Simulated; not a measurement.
A set of 12 reactions (redistribution), with CCSD(T)/CBS values in kJ/mol:

```json
{"reaction": "`[F][InH][SeH]` + `C[N](C)[Hf]([F])([Cl])[I]` → `[F][InH][I]` + `C[N](C)[Hf]([F])([Cl])[SeH]`", "ΔE": "17.8"}
{"reaction": "`[CH3][In]([NH2])[CH]=O` + `[CH3][Ga]([CH3])[OH]` → `[CH3][In]([NH2])[OH]` + `[CH3][Ga]([CH3])[CH]=O`", "ΔE": "32.3"}
{"reaction": "`C[NH][AlH2]` + `C[SiH](S)[SiH2][AlH2]` → `C[NH][AlH][SH]` + `C[SiH2][SiH2][AlH2]`", "ΔE": "-9.2"}
{"reaction": "`C[B]([GeH3])[SeH]` + `FC[SiH2]S` → `C[B](F)[GeH3]` + `S[SiH2]C[SeH]`", "ΔE": "-111.4"}
{"reaction": "`[SiH3][O][Cd][O][SiH3]` + `F[Si]1(Cl)CO1` → `[F][Cd][O][SiH3]` + `[SiH3]O[Si]1(Cl)CO1`", "ΔE": "5.0"}
{"reaction": "`[AlH2][SiH2][GeH3]` + `CN[SiH2][GaH2]` → `[AlH2][SiH2][SiH2][GaH2]` + `C[NH][GeH3]`", "ΔE": "43.0"}
{"reaction": "`C=[C](F)[GeH2][CH3]` + `[BH2][GaH][SiH3]` → `[BH2][GaH][GeH2][CH3]` + `C=C(F)[SiH3]`", "ΔE": "-24.8"}
{"reaction": "`NB(N)N` + `O[SiH](F)[SiH2][SiH3]` → `NB(N)O` + `N[SiH](F)[SiH2][SiH3]`", "ΔE": "4.4"}
{"reaction": "`FCBCl` + `[CH3][Al]([GaH2])[Br]` → `FC[B](Cl)[GaH2]` + `[CH3][AlH][Br]`", "ΔE": "30.7"}
{"reaction": "`NB(N)N` + `CC(C)[O][Ti]([OH])([OH])[OH]` → `CC(C)OB(N)N` + `[NH2][Ti]([OH])([OH])[OH]`", "ΔE": "36.3"}
{"reaction": "`COB(N)F` + `F[SiH2]SS` → `COB(F)F` + `N[SiH2]SS`", "ΔE": "37.7"}
{"reaction": "`[CH3][Zr]([OH])([OH])[OH]` + `CNC1C[SiH2]1` → `C[NH][Zr]([OH])([OH])[OH]` + `CC1C[SiH2]1`", "ΔE": "-114.2"}
```

Gas-phase electronic energies from the program, PBE0-D4/def2-TZVP geometries. CCSD(T)/CBS is the MP2 limit (def2-TZVPP, def2-QZVPP) plus CCSD(T) − MP2 in def2-TZVPP, frozen cores. This one scheme is used for every species. Functionals use def2-TZVPP. B3LYP here is the variant with VWN-RPA as its local correlation; programs differ in this. Elements past krypton have def2 core potentials. For Br, Cd, Ga, Ge, Hf, I, In, Se, Ti, Zr outer-core shells are correlated without core-valence functions, which leaves a few kJ/mol of doubt a bond. Scalar relativity is left out up to krypton. Each species was taken in one conformer, which may not be the lowest. Close contacts that the SMILES don't draw, and that count in the energies: Al···S 2.52 Å in `C[SiH](S)[SiH2][AlH2]`.

(1) Give the mean, mean absolute and largest difference (level minus CCSD(T)/CBS, kJ/mol) for: PBE-D4, r2SCAN-D4, ωB97X-V, ωB97M-V, B2PLYP, PBE, r2SCAN, PBE0, B3LYP, HF/def2-TZVPP, MP2/def2-TZVPP, CCSD(T)/def2-TZVPP, SCS-MP2/def2-QZVPP, HF/CBS(def2). (An estimate is asked.)

The largest T1 diagnostic in the set is 0.024, for `[NH2][Ti]([OH])([OH])[OH]` (customary mark 0.02).

CCSD(T)/CBS is a level of theory with its own doubt, and the functionals carry their triple-zeta basis error, so these figures describe this set and don't rank the functionals.

## Answers

(1) The program gave:
```json
{"level": "PBE-D4", "mean": "2.3", "mean absolute": "4.3", "largest": "13.1"}
{"level": "r2SCAN-D4", "mean": "1.5", "mean absolute": "2.3", "largest": "6.8"}
{"level": "ωB97X-V", "mean": "0.6", "mean absolute": "1.6", "largest": "3.9"}
{"level": "ωB97M-V", "mean": "1.0", "mean absolute": "2.9", "largest": "7.2"}
{"level": "B2PLYP", "mean": "0.3", "mean absolute": "2.7", "largest": "-6.6"}
{"level": "PBE", "mean": "2.3", "mean absolute": "3.3", "largest": "9.1"}
{"level": "r2SCAN", "mean": "1.6", "mean absolute": "2.1", "largest": "7.0"}
{"level": "PBE0", "mean": "1.8", "mean absolute": "2.5", "largest": "6.8"}
{"level": "B3LYP", "mean": "0.0", "mean absolute": "3.1", "largest": "-12.6"}
{"level": "HF/def2-TZVPP", "mean": "-3.3", "mean absolute": "6.6", "largest": "-30.8"}
{"level": "MP2/def2-TZVPP", "mean": "1.1", "mean absolute": "3.6", "largest": "11.8"}
{"level": "CCSD(T)/def2-TZVPP", "mean": "0.8", "mean absolute": "2.7", "largest": "7.7"}
{"level": "SCS-MP2/def2-QZVPP", "mean": "-0.2", "mean absolute": "2.2", "largest": "-5.0"}
{"level": "HF/CBS(def2)", "mean": "-3.4", "mean absolute": "7.1", "largest": "-31.1"}
```

Wall times of runs on species here (4 to 18 atoms): PBE-D4/def2-TZVPP single point (47 runs), 1.1 to 11 s each on 2 to 8 threads, plus one NVIDIA H100 GPU for 5 of the runs; r2SCAN-D4/def2-TZVPP single point (47 runs), 1.6 to 13 s each on 2 to 8 threads, plus one NVIDIA H100 GPU for 5 of the runs; B97M-V/def2-TZVPP single point (39 runs), 3 to 25 s each on 2 to 8 threads, plus one NVIDIA H100 GPU for 5 of the runs; CCSD(T)/def2-QZVPP single point (4 runs), 13 to 24 s each on one NVIDIA H100 GPU, with 2 threads; PBE0-D4/def2-TZVP relaxation (47 runs), 9 s to 3.2 min each on 2 to 8 threads, plus one NVIDIA H100 GPU for 9 of the runs; PBE0-D4/def2-TZVP vibrational analysis (36 runs), 37 s to 5.3 min each on 2 to 8 threads, plus one NVIDIA H100 GPU for 6 of the runs. They ran on various AMD EPYC, Arm Neoverse and Intel Xeon processors (where recorded). Some hosts and some GPUs were shared, and the program was a development build.
